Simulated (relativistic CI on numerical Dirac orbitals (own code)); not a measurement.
Radial Dirac CI calculation of Tc38+.

Command:

```sh
python run_levels.py task.json out
```

Input:

```
atom Tc  Z=43  charge=38  electrons=5
nucleus A=97  rms_radius_fm=4.4112
hamiltonian dirac-coulomb  breit=on  qed=on  c_scale=1
orbitals kli  potential=per-configuration
slater_scale 1
correlation none
mixing on
grid step=0.0125 r_max=3.2
scf mixing=0.4 start=green max_iterations=30 tolerance=2e-08 node_fill=0.05
configurations
  [He] 2s2 2p
  [He] 2s 2p2
  [He] 2p3
end
```

Output:

```
SCF 1: [He] 2s2 2p
 iter      energy (Ha)   residual   last orbital (Ha)
    1     -2504.379329   1.72e+00   -224.97047
    2     -2505.610206   1.03e+00   -214.70977
    3     -2506.296528   8.92e-03   -200.16630
    4     -2506.296458   6.28e-03   -200.14871
    5     -2506.296459   2.01e-05   -200.05400
    6     -2506.296459   1.07e-05   -200.05406
    7     -2506.296459   1.15e-08   -200.05409
SCF 2: [He] 2s 2p2
 iter      energy (Ha)   residual   last orbital (Ha)
    1     -2496.534212   1.80e+00   -224.97047
    2     -2497.938908   1.07e+00   -214.26597
    3     -2498.719282   1.30e-02   -199.03365
    4     -2498.719335   1.32e-03   -199.06678
    5     -2498.719332   2.76e-05   -199.04678
    6     -2498.719332   3.88e-06   -199.04683
    7     -2498.719332   2.49e-08   -199.04683
    8     -2498.719332   2.55e-10   -199.04683
SCF 3: [He] 2p3
 iter      energy (Ha)   residual   last orbital (Ha)
    1     -2487.385316   1.87e+00   -224.97047
    2     -2489.013377   1.11e+00   -213.82462
    3     -2489.911171   1.45e-02   -198.03706
    4     -2489.911422   2.44e-03   -198.07990
    5     -2489.911424   2.06e-05   -198.04972
    6     -2489.911424   4.07e-06   -198.05006
    7     -2489.911424   3.08e-08   -198.05002
    8     -2489.911424   1.76e-09   -198.05002
orbital energies (Ha): 1s -887.9848  2s -209.6327  2p1/2 -205.1889  2p3/2 -200.0541
configuration averages (Ha): Dirac-Coulomb, Breit, QED
  2s2 2p                       -2506.296459    1.419796    1.712573
  2s 2p2                       -2498.719332    1.440078    1.614194
  2p3                          -2489.911424    1.477863    1.515906
levels: no., configuration, term, J, E (cm-1), weight
   1 2s2 2p                 2P*  1/2              0.0  0.99
   2 2s 2p2                 4P   1/2         926495.8  0.71
   3 2s2 2p                 2P*  3/2        1067938.2  0.98
   4 2s 2p2                 4P   3/2        1724970.3  0.95
   5 2s 2p2                 4P   5/2        1923045.6  0.55
   6 2s 2p2                 2D   3/2        2250531.5  0.74
   7 2s 2p2                 2P   1/2        2290426.2  0.73
   8 2s 2p2                 2D   5/2        2951807.9  0.55
   9 2p3                    2P*  3/2        3291248.8  0.39
  10 2s 2p2                 2S   1/2        3409128.6  0.71
  11 2s 2p2                 2P   3/2        3424513.8  0.73
  12 2p3                    4S*  3/2        4178341.8  0.50
  13 2p3                    2D*  5/2        4311973.1  1.00
  14 2p3                    2P*  1/2        4555396.3  0.99
lowest total energy -2506.615709 Ha
end: converged
```

Against the reference input this run has: iteration limit 30. The reference run ends at -2506.615709 Ha with Breit and QED terms. The change (iteration limit 30) leaves the energy and the levels as they were.
